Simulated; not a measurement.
Reaction (ligand exchange at the Si–C bond): `C[SiH2]C(C)S` + `OB[SiH3]` → `C[SiH2]OB[SiH3]` + `CCS`

Computed with an electronic-structure code on PBE0-D4/def2-TZVP structures; ΔE is electronic, products minus reactants. CCSD(T)/CBS adds triple-zeta CCSD(T) − MP2 to the extrapolated MP2 energy (def2 sets, frozen cores). DFT in def2-TZVPP. B3LYP here is the variant with VWN-RPA as its local correlation; programs differ in this. Each species was taken in one conformer, which may not be the lowest.

(1) Is it downhill or uphill in electronic energy at CCSD(T)/CBS, and by how much? (Best estimate.)

(2) What do these levels give: r2SCAN-D4, ωB97M-V, r2SCAN, B3LYP, CCSD/def2-TZVPP, CCSD(T)/def2-TZVPP? (Best estimate.)

Largest T1 diagnostic among the species: 0.014.

Answers

(1) Computed: Downhill: ΔE = -95.2 kJ/mol.

(2) The program gave: r2SCAN-D4 -95.6, ωB97M-V -93.8, r2SCAN -97.0, B3LYP -107.5, CCSD/def2-TZVPP -99.3, CCSD(T)/def2-TZVPP -94.7 kJ/mol.

From PBE to PBE0 (25 % exact exchange), in def2-TZVPP and without D4, ΔE moves by −4.4 kJ/mol. The D4 term adds +8.6 kJ/mol with B3LYP and +4.7 kJ/mol with PBE0; it sums over pairs of atoms, weighted by their polarisabilities, and B3LYP, whose exchange is more repulsive, gets the larger term. In def2-TZVPP, CCSD(T) changes the Hartree–Fock value by +31.0 kJ/mol (the triples alone add +4.6 kJ/mol) and MP2 changes it by +33.0 kJ/mol.

Wall-clock times of runs on species here (8 to 15 atoms): PBE0-D4/def2-TZVPP single point (4 runs), 1.6 to 3.3 s each on 2 to 4 threads, plus one NVIDIA H100 GPU for one of the runs; PBE0-D4/def2-TZVP vibrational analysis (3 runs), 50 s to 2.9 min each on 2 to 4 threads. They ran on various AMD EPYC, Arm Neoverse and Intel Xeon processors. The hosts and some GPUs were shared, and the program was a development build.
